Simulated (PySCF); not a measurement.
2,3,3,3-tetrafluoropropene (C₃H₂F₄), SMILES C(C(F)=C)(F)(F)F.

Geometry optimised at B3LYP-D3(BJ)/def2-SVP.

Vertical ionisation energy (IE) and electron affinity (EA) in eV. Rows of orbital energies are one-electron estimates. Where ΔSCF, EOM or ADC give a negative EA the extra electron is unbound and the value depends on the basis.

| level | IE | EA |
|---|---|---|
| −ε(HOMO), −ε(LUMO), B3LYP/def2-TZVP (PySCF) | 8.30 | 1.07 |
| −ε(HOMO), −ε(LUMO), PBE/def2-TZVP (PySCF) | 7.19 | 1.79 |
